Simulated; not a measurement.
He II, 1 electrons, occupied as 1s1. All-electron calculation, non-relativistic Kohn-Sham, BLYP, spin-unpolarised, spherical densities, point nucleus; without spin polarisation the odd electron is poorly described. Program: a radial shooting solver on a logarithmic mesh with Libxc functionals.

Normalised radial functions P(r) = r R(r), r in bohr:

r            1s
0.02713  0.1432
0.02916  0.1533
0.03158  0.1652
0.03394  0.1767
0.03677  0.1903
0.03951  0.2034
0.0428   0.2188
0.04637  0.2353
0.04983  0.2511
0.05398  0.2697
0.05801  0.2875
0.06284  0.3084
0.06753  0.3282
0.07316  0.3515
0.07925  0.3761
0.08517  0.3993
0.09226  0.4263
0.09915  0.4518
0.1074   0.4812
0.1154   0.5087
0.125    0.5404
0.1355   0.5731
0.1456   0.6033
0.1577   0.6376
0.1695   0.6690
0.1836   0.7042
0.1973   0.7360
0.2137   0.7711
0.2315   0.8058
0.2488   0.8361
0.2695   0.8686
0.2896   0.8963
0.3138   0.9249
0.3372   0.9482
0.3653   0.9709
0.3957   0.9896
0.4252   1.0026
0.4606   1.0122
0.495    1.0159
0.5363   1.0144
0.5763   1.0073
0.6243   0.9930
0.6763   0.9717
0.7268   0.9463
0.7873   0.9115
0.8461   0.8743
0.9166   0.8271
0.985    0.7796
1.067    0.7223
1.156    0.6612
1.242    0.6038
1.346    0.5388
1.446    0.4801
1.567    0.4160
1.684    0.3604
1.824    0.3019
1.976    0.2479
2.123    0.2037
2.3      0.1601
2.472    0.1260
2.677    0.0940
2.877    0.0703
3.117    0.0494

1s: eigenvalue -39.356 eV, 0 radial nodes, <r> = 0.784 bohr, 90 % of the charge inside 1.41 bohr.

Timing: the run behind this took 0.02 s of wall time on one thread of Intel Xeon Platinum 8375C. The host was shared with other jobs.
